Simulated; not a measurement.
Reactions of `CCCBN`.

Computed with an electronic-structure code on PBE0-D4/def2-TZVP structures; ΔE is electronic, products minus reactants. CCSD(T)/CBS is the MP2 limit (def2-TZVPP, def2-QZVPP) plus CCSD(T) − MP2 in def2-TZVPP, frozen cores. This one scheme is used for every species. Functionals use def2-TZVPP. Elements past krypton have def2 core potentials. For Br, Hf, Sn outer-core shells are correlated without core-valence functions, which leaves a few kJ/mol of doubt a bond. Scalar relativity is left out up to krypton. One conformer a species, not always the lowest.

```csv
reaction,ωB97X-V (eV),r2SCAN-D4 (eV),PBE0-D4 (eV),CCSD(T)/CBS(def2) (eV)
`CCCBN` + `CCN` → `CCNBN` + propane,-1.09,-1.12,-1.10,-1.08
`CCCBN` + `N#[C][SnH3]` → `N[BH][SnH3]` + `CCCC#N`,0.27,0.21,0.17,0.28
`CCCBN` + `C[N](C)[Hf]([OH])([Cl])[N](C)C` → `CC[O][Hf]([Cl])([N](C)C)[N](C)C` + `CBN`,0.14,0.13,0.16,0.19
`CCCBN` + H–F → `CCCF` + `BN`,0.58,0.62,0.69,0.75
`CCCBN` + `C=C[SiH3]` → `C=C([SiH3])BN` + propane,-0.27,-0.32,-0.31,-0.29
`CCCBN` + `[SH][AlH][Br]` → `CCCBS` + `[NH2][AlH][Br]`,0.58,0.56,0.61,0.58
`CCCBN` + `O=CBF` → `NBBF` + `CCCC=O`,0.12,0.10,0.10,0.16
`CCCBN` + silanol → `CCO[SiH3]` + `CBN`,0.22,0.22,0.25,0.29
`CCCBN` + CH₄ → `CBN` + propane,-0.06,-0.07,-0.07,-0.05
`CCCBN` + silanol → `NB[SiH2]O` + propane,0.14,0.11,0.09,0.16
```

Largest T1 diagnostic: 0.015, for `O=CBF`.

Wall times of runs on species here (2 to 28 atoms): PBE0-D4/def2-TZVPP single point (25 runs), 0.15 to 3.7 s each on 2 to 11 threads, plus one NVIDIA H100 GPU for 2 of the runs; PBE0-D4/def2-TZVP vibrational analysis (19 runs), 1.2 s to 3.3 min each on 2 to 4 threads. They ran on various AMD EPYC, Arm Neoverse and Intel Xeon processors (where recorded). Some hosts and some GPUs were shared with other jobs. The program was a development build.
